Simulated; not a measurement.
Results of a calculation; reference values are marked as such.
Species: Yb3+. Configuration: [Xe] 4f13. Code: a radial shooting solver on a logarithmic mesh with Libxc functionals. Model: scalar-relativistic Kohn-Sham, LDA (Slater exchange, Perdew-Wang correlation), spin-polarised, spherical densities, point nucleus; open shells are filled with parallel spins first (spin-orbit coupling, left out, can overturn this in heavy ions).

Unscreened Slater integrals over Kohn-Sham orbitals (eV). They are taken over the spin-up orbitals.

integral    value
F0(4f,4f)  34.858
F2(4f,4f)  16.351
F4(4f,4f)  10.217
F6(4f,4f)  7.3381
F0(4f,5p)  21.309
F2(4f,5p)  7.1080
G2(4f,5p)  3.6270
G4(4f,5p)  2.8020
F0(4f,5s)  24.131
G3(4f,5s)  4.3472
F0(5p,5p)  17.652
F2(5p,5p)  9.5065
F0(5p,5s)  18.947
G1(5p,5s)  12.604
F0(5s,5s)  20.666

Derived for the open shells (J is the average intra-shell exchange parameter used in DFT+U). 4f: F4/F2 = 0.625, F6/F2 = 0.449, J = (286 F2 + 195 F4 + 250 F6)/6435 = 1.321 eV.

Run time: the run behind this needed 0.36 s on one thread (processor not recorded).
